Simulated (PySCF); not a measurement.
Intended: FK, charge +1, doublet, at the geometry of the source list (a state made from the parent by changing its charge; the spin is typed, not shown lowest), M06/def2-SV(P) run with PySCF.

PySCF was given this input:
```python
from pyscf import gto, scf, dft

mol = gto.Mole()
mol.atom = '''
    K    -0.53980000   -0.44520000   -0.72920000
    F     0.53980000    0.44520000    0.72920000
'''
mol.basis = 'def2-sv(p)'
mol.charge = 1
mol.spin = 1
mol.verbose = 3
mol.build()

mf = dft.UKS(mol)
mf.xc = 'm06'
mf.max_cycle = 2
mf.kernel()
mf.analyze()
```

Output, abridged:

```
SCF not converged.
SCF energy = -699.235747270869 after 2 cycles  <S^2> = 0.75117982  2S+1 = 2.0011795
**** MO energy ****
                             alpha | beta                alpha | beta
MO #1   energy= -130.29894055173   | -130.297722890595  occ= 1 | 1
MO #2   energy= -25.0653010586311  | -25.0471419879848  occ= 1 | 1
MO #3   energy= -13.6684489786195  | -13.6670195042021  occ= 1 | 1
MO #4   energy= -10.9555309545556  | -10.9514237041654  occ= 1 | 1
MO #5   energy= -10.9514984967291  | -10.9503415967367  occ= 1 | 1
MO #6   energy= -10.9514984400989  | -10.9503415380085  occ= 1 | 1
MO #7   energy= -1.69751352720774  | -1.6906829136683   occ= 1 | 1
MO #8   energy= -1.46517293027061  | -1.36875756309357  occ= 1 | 1
MO #9   energy= -1.05156038385481  | -1.03226687175483  occ= 1 | 1
MO #10  energy= -1.03682573494732  | -1.03226659524664  occ= 1 | 1
MO #11  energy= -1.03682526613643  | -1.02844708909275  occ= 1 | 1
MO #12  energy= -0.762827222008166 | -0.673027607219052 occ= 1 | 1
MO #13  energy= -0.712257189594717 | -0.672976734326852 occ= 1 | 1
MO #14  energy= -0.712196749446192 | -0.47949454820299  occ= 1 | 0
MO #15  energy= -0.240317669222143 | -0.236201536594216 occ= 0 | 0
MO #16  energy= -0.181315031849268 | -0.177806528552857 occ= 0 | 0
MO #17  energy= -0.181311325575966 | -0.177802779644949 occ= 0 | 0
MO #18  energy= -0.169724520820334 | -0.162986530555945 occ= 0 | 0
MO #19  energy= -0.0919043616106507 | -0.0875757252910651 occ= 0 | 0
MO #20  energy= -0.0880763141371467 | -0.0875697378435106 occ= 0 | 0
MO #21  energy= -0.0880710845682976 | -0.0870345420875821 occ= 0 | 0
MO #22  energy= -0.0664675059924278 | -0.0642826730041848 occ= 0 | 0

To work with the spin densities directly, `use mulliken_meta_spin()` only printing them here.

 ** Mulliken spin pop alpha/beta on meta-lowdin orthogonal AOs **
 ** Mulliken Spin Density (per atom)  **
spin density of  0 K =      0.01266
spin density of  1 F =      0.98734
 ** Mulliken pop alpha/beta on meta-lowdin orthogonal AOs **
 ** Mulliken atomic charges   ( Nelec_alpha | Nelec_beta ) **
charge of  0K =      0.97497  (     9.01885      9.00618 )
charge of  1F =      0.02503  (     4.98115      3.99382 )

WARN: System has nonzero charge 1; the dipole moment is origin-dependent.
Location of origin: [0. 0. 0.]

Dipole moment(X, Y, Z, Debye): -2.40234, -1.98157, -3.24545
```

Question: What went wrong, and how is it mended?

Answer: max_cycle is too small for the SCF. The run doesn't converge: `SCF not converged.`. Mend: leave the default of 50.
```diff
 mf.xc = 'm06'
-mf.max_cycle = 2
 mf.kernel()
```
The mended run converges to -699.23809 Eh.
